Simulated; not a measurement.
Values are calculated unless marked as measured or tabulated.
Species: Th82+. Configuration: [He] 2s2 2p4. Code: a radial shooting solver on a logarithmic mesh with Libxc functionals. Model: non-relativistic Kohn-Sham, LDA (Slater exchange, Perdew-Wang correlation), spin-unpolarised, spherical densities, point nucleus; relativity is left out, which matters for an element this heavy.

Unscreened Slater integrals over Kohn-Sham orbitals (eV). Empty in this configuration: 3s.

F0(2p,2p): 427.63
F2(2p,2p): 206.10
F0(2p,2s): 383.76
G1(2p,2s): 211.05
F0(2p,1s): 574.17
G1(2p,1s): 115.99
F0(2p,3s): 202.30
G1(2p,3s): 21.816
F0(2s,2s): 357.06
F0(2s,1s): 498.75
G0(2s,1s): 50.858
F0(2s,3s): 196.51
G0(2s,3s): 17.255
F0(1s,1s): 1520.4
F0(1s,3s): 231.67
G0(1s,3s): 12.935
F0(3s,3s): 154.75

Derived for the open shells (J is the average intra-shell exchange parameter used in DFT+U). 2p: J = F2/5 = 41.22 eV.

Timing: the run behind this took 0.04 s on one thread (processor not recorded).
